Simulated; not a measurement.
Reactions of CH$_{3}$ClFGeN, SMILES `C=[N][GeH]([F])[Cl]`.

Program: an electronic-structure code. Geometries: PBE0-D4/def2-TZVP. ΔE: electronic, gas phase. CCSD(T)/CBS is the MP2 limit (def2-TZVPP, def2-QZVPP) plus CCSD(T) − MP2 in def2-TZVPP, frozen cores. This one scheme is used for every species, atoms too. DFT in def2-TZVPP. No spin–orbit coupling; open shells (•) take unrestricted orbitals. Spin–orbit coupling would lower the free atoms: a little for C, Cl, F; clearly for Ge. For Ge outer-core shells are correlated without core-valence functions, so the limit isn't a true one: a few kJ/mol of doubt a bond, and 10 to 20 or more in all where bonds break to atoms. Scalar relativity is left out up to krypton. One conformer a species, not always the lowest.

```
                                                                           reaction  B2PLYP (eV)  PBE-D4 (eV)  LDA (SPW92) (eV)  r2SCAN-D4 (eV)
                        `C=[N][GeH]([F])[Cl]` + NH₃ → `[NH2][GeH]([F])[Cl]` + `C=N`        -0.07        -0.03             -0.05           -0.04
              `C=[N][GeH]([F])[Cl]` + `O[SiH3]` → `[F][GeH]([Cl])[O][SiH3]` + `C=N`        -0.43        -0.35             -0.31           -0.41
                            `C=[N][GeH]([F])[Cl]` → C• + Cl• + F• + Ge• + 3 H• + N•        29.03        30.19             34.22           29.41
                         `C=[N][GeH]([F])[Cl]` + H₂S → `[F][GeH]([SH])[Cl]` + `C=N`        -0.34        -0.39             -0.34           -0.37
                       `C=[N][GeH]([F])[Cl]` + CH₃OH → `C[O][GeH]([F])[Cl]` + `C=N`        -0.26        -0.20             -0.19           -0.25
                          `C=[N][GeH]([F])[Cl]` + H–F → `[F][GeH]([F])[Cl]` + `C=N`        -0.56        -0.48             -0.43           -0.55
`C=[N][GeH]([F])[Cl]` + `[SiH3]N[SiH3]` → `[F][GeH]([Cl])[N]([SiH3])[SiH3]` + `C=N`        -0.12        -0.14             -0.12           -0.16
                                      `C=[N][GeH]([F])[Cl]` → `[F][Ge][Cl]` + `C=N`         0.47         0.41              0.74            0.66
```

Give the CCSD(T)/CBS values in the same order. (Best estimate.)

The program gave: -0.06, -0.43, 29.41, -0.33, -0.25, -0.44, -0.23, 0.58 eV.

Largest T1 diagnostic: 0.014, for `[F][Ge][Cl]`.

Wall-clock times of runs on species here (2 to 13 atoms): PBE-D4/def2-TZVPP single point (15 runs), 0.2 to 21 s each on 2 to 4 threads, plus one NVIDIA H100 GPU for one of the runs; r2SCAN-D4/def2-TZVPP single point (15 runs), 0.45 to 21 s each on 2 to 4 threads, plus one NVIDIA H100 GPU for one of the runs; PBE0-D4/def2-TZVP relaxation (14 runs), 0.6 s to 1.7 min each on 2 to 4 threads, plus one NVIDIA H100 GPU for one of the runs; PBE0-D4/def2-TZVP vibrational analysis (15 runs), 1.2 s to 5.3 min each on 2 to 4 threads, plus one NVIDIA H100 GPU for one of the runs. They ran on various AMD EPYC, Arm Neoverse and Intel Xeon processors (where recorded). Some hosts and some GPUs were shared with other jobs. The program was a development build.
